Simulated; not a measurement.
Reaction (cleavage of the Si–Ge bond): `F[SiH2][GeH]([F])[Cl]` + `C[SiH2]N` → `C[SiH2]N[SiH2]F` + `[F][GeH2][Cl]`

Gas-phase electronic energies from the program, PBE0-D4/def2-TZVP geometries. CCSD(T)/CBS adds triple-zeta CCSD(T) − MP2 to the extrapolated MP2 energy (def2 sets, frozen cores). DFT in def2-TZVPP. B3LYP here is the variant with VWN-RPA as its local correlation; programs differ in this. For Ge outer-core shells are correlated without core-valence functions, which leaves a few kJ/mol of doubt a bond. Scalar relativity is left out up to krypton. One conformer a species, not always the lowest.

| level | ΔE (kJ/mol) | difference from CCSD(T)/CBS |
| --- | --- | --- |
| PBE-D4 | -65.2 | 19.0 |
| r2SCAN-D4 | -78.6 | 5.6 |
| PBE0-D4 | -73.1 | 11.1 |
| B3LYP-D4 | -77.4 | 6.8 |
| ωB97X-V | -82.0 | 2.2 |
| ωB97M-V | -85.1 | -0.9 |
| B2PLYP | -83.2 | 1.0 |
| PBE | -64.0 | 20.2 |
| r2SCAN | -78.1 | 6.1 |
| PBE0 | -72.1 | 12.1 |
| B3LYP | -75.7 | 8.5 |
| HF/def2-TZVPP | -94.9 | -10.7 |
| MP2/def2-TZVPP | -92.1 | -7.9 |
| SCS-MP2/def2-TZVPP | -92.0 | -7.8 |
| CCSD/def2-TZVPP | -87.8 | -3.6 |
| CCSD(T)/def2-TZVPP | -87.0 | -2.8 |
| HF/def2-QZVPP | -96.1 | -11.9 |
| MP2/def2-QZVPP | -90.9 | -6.7 |
| SCS-MP2/def2-QZVPP | -91.3 | -7.1 |
| HF/CBS(def2) | -96.3 | -12.1 |
| MP2/CBS(def2) | -89.3 | -5.1 |
| CCSD/CBS(def2) | -85.0 | -0.8 |
| CCSD(T)/CBS | -84.2 | 0 |

Largest T1 diagnostic among the species: 0.012.

From PBE to PBE0 (25 % exact exchange), in def2-TZVPP and without D4, ΔE moves by −8.1 kJ/mol.

CCSD(T)/CBS has its own doubt, a few kJ/mol and more with outer-core shells, so smaller differences from it don't rank the levels.

Wall times of runs on species here (5 to 13 atoms): PBE-D4/def2-TZVPP single point (4 runs), 1.7 to 3.3 s each; r2SCAN-D4/def2-TZVPP single point (4 runs), 3.6 to 6.5 s each; MP2/def2-QZVPP single point (4 runs), 9.5 to 31 s each; CCSD(T)/def2-TZVPP single point (4 runs), 11 s to 4.8 min each. They ran on 2 to 4 threads of Arm Neoverse V1 (where recorded). Some hosts were shared with other jobs. The program was a development build.
